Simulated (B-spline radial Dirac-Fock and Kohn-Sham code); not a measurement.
# Radiative decay of the 2s hole in Th⁶⁺

System: the Th⁶⁺ ion in the configuration 1s2 2s2 2p6 3s2 3p6 3d10 4s2 4p6 4d10 4f14 5s2 5p6 5d10 6s2 6p4.

Input file task.json (cfg lists n, l and occupation; rrms is the nuclear radius in fm):

```json
{"items": [{
  "Z": 90,
  "q": 6,
  "cfg": [[1, 0, 2], [2, 0, 2], [2, 1, 6], [3, 0, 2], [3, 1, 6], [3, 2, 10], [4, 0, 2], [4, 1, 6], [4, 2, 10], [4, 3, 14], [5, 0, 2], [5, 1, 6], [5, 2, 10], [6, 0, 2], [6, 1, 4]],
  "A": 232,
  "rrms": 5.7848,
  "do": ["binding", "quiet", "decay"],
  "holes": ["K", "L1", "L2", "L3", "M1", "M2", "M3", "M4", "M5", "N1", "N2", "N3", "N4", "N5", "N6", "N7"]
}]}
```

Command: `python xray_run.py task.json out`

These are calculated numbers from an atomic code on a B-spline grid; the model is independent-particle rates on relativistic LDA orbitals of the hole state (multipoles up to L = 3, Coulomb Auger matrix elements, transition energies from Dirac-Fock).

| line | multipole | energy (eV) | rate (s⁻¹) | share (%) |
| --- | --- | --- | --- | --- |
| L1-L2 | E1 | 785.0 | 4.26e+11 | 0.0128 |
| L1-L3 | E1 | 4177.6 | 1.63e+14 | 4.89 |
| L1-M2 | E1 | 15640.3 | 1.15e+15 | 34.6 |
| L1-M3 | E1 | 16424.4 | 1.06e+15 | 31.8 |
| L1-M4 | E2 | 16985.0 | 5.10e+13 | 1.53 |
| L1-M5 | E2 | 17143.6 | 7.60e+13 | 2.28 |
| L1-N2 | E1 | 19300.9 | 3.08e+14 | 9.24 |
| L1-N3 | E1 | 19504.8 | 3.21e+14 | 9.63 |
| L1-N4 | E2 | 19759.6 | 8.31e+12 | 0.249 |
| L1-N5 | E2 | 19797.3 | 1.33e+13 | 0.400 |
| L1-O2 | E1 | 20244.0 | 7.36e+13 | 2.21 |
| L1-O3 | E1 | – | 7.81e+13 | 2.34 |
| L1-O4 | E2 | 20386.0 | 1.49e+12 | 0.0446 |
| L1-O5 | E2 | 20392.9 | 2.42e+12 | 0.0725 |
| L1-P2 | E1 | 20461.0 | 1.07e+13 | 0.320 |
| L1-P3 | E1 | 20470.8 | 1.16e+13 | 0.349 |

The listed lines hold 100.0 % of the radiative rate. A dash stands for an energy that rests on an unreliable hole state. The radiative width is 2.19 eV in the length form and 2.21 eV in the velocity form; the two differ because the transition energies are not eigenvalue differences of the potential that gave the orbitals.
